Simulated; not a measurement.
Q: Charge is removed step by step from the 3d down level of Cu4+, starting from [Ar] 3d(up 5, down 2). Calculated with a radial shooting solver on a logarithmic mesh with Libxc functionals: scalar-relativistic Kohn-Sham, PBE, spin-polarised, spherical densities, finite nucleus; Fermi nuclear charge, rms radius 3.8823 fm. At the starting occupation the eigenvalue is -68.757 eV. Estimate the energy to remove one whole electron from this level, the eigenvalue at the end, and how far E(n) bends from a straight line.

A: Delta-SCF 80.220 eV; final eigenvalue -92.031 eV; the deviation from the straight line is -2.910 eV at 0.5 electron removed, the largest on the grid computed. Slater's transition state (half an electron removed) gives 80.143 eV. Integrating minus the eigenvalue over the occupation (Janak's theorem) gives 80.227 eV. In this scalar-relativistic scheme the density is built from large components alone, so the theorem holds only approximately. The mean slope of the eigenvalue, de/dn, is 23.3 eV per electron. Ionisation energy of Cu4+ in the NIST Atomic Spectra Database: 80 eV (semi-empirical).

Run times: 11 timed runs behind this took 0.13 to 0.16 s of wall time each (median 0.15 s), on one thread (processor not recorded).
